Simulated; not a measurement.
Results of a calculation; reference values are marked as such.
Bk XIII, 85 electrons, occupied as [Hg] 5f3 6p2 (the NIST ground configuration).

Code: a radial shooting solver on a logarithmic mesh with Libxc functionals. Model: scalar-relativistic Kohn-Sham, SCAN, spin-polarised, spherical densities, finite nucleus; open shells are filled with parallel spins first (spin-orbit coupling, left out, can overturn this in heavy ions); meta-GGA in the generalised Kohn-Sham scheme; Fermi nuclear charge, rms radius 5.82 fm (estimated from 0.836 A^(1/3) + 0.57 fm).

Energy parts (eV):
total: -871155.49
kinetic: 1048005.23
electron-nucleus: -2208831.24
Hartree: 303637.62
exchange-correlation: -13967.09

Orbitals (lengths in bohr, moments of r in powers of bohr; r(max) is where P^2 peaks; r(90%) holds 90 % of the orbital's charge):
orbital  occ.  eigenvalue (eV)       <r^4>  r(90%)    r(max)
1s up       1        -132407.7   1.472e-07  0.0235  0.007358
1s down     1        -132407.6   1.472e-07  0.0235  0.007358
2s up       1        -25483.03  0.00001958  0.0827   0.04441
2s down     1        -25482.88  0.00001958  0.0827   0.04441
2p up       3        -20797.88  0.00001888  0.0819   0.03856
2p down     3        -20797.68  0.00001888  0.0819   0.03856
3s up       1        -6718.200   0.0006876   0.201    0.1261
3s down     1        -6717.566   0.0006875   0.201    0.1261
3p up       3        -5429.154   0.0008567   0.212    0.1302
3p down     3        -5428.433   0.0008565   0.212    0.1302
3d up       5        -4395.882   0.0006685   0.200    0.1069
3d down     5        -4395.206   0.0006684   0.200    0.1069
4s up       1        -1927.624     0.01347   0.419    0.2801
4s down     1        -1927.066     0.01347   0.419    0.2802
4p up       3        -1505.762     0.01918   0.459    0.3016
4p down     3        -1505.254     0.01917   0.459    0.3017
4d up       5        -1110.533     0.02376   0.486    0.3043
4d down     5        -1109.871     0.02373   0.486    0.3043
4f up       7        -705.1582     0.02501   0.494    0.2618
4f down     7        -704.1691     0.02493   0.493    0.2619
5s up       1        -597.0108      0.2209   0.841    0.5733
5s down     1        -595.2498      0.2217   0.842    0.5731
5p up       3        -461.9359      0.3555   0.948    0.6380
5p down     3        -459.9639      0.3555   0.948    0.6376
5d up       5        -325.6463      0.6256    1.10    0.7075
5d down     5        -322.7623      0.6199    1.09    0.7064
5f up       3        -195.4327       1.605    1.40    0.8328
6s up       1        -235.9557       3.230    1.64     1.141
6s down     1        -231.1770       3.205    1.64     1.140
6p up       2        -193.7794       5.358    1.86     1.300

The highest occupied level is 6p up at -193.78 eV. Spin moment in Bohr magnetons: 5.

Empty levels of this run are not shown, since the potential may be unsettled where no density lies.

Timing: the run behind this took 0.32 s of wall time on one thread (processor not recorded).
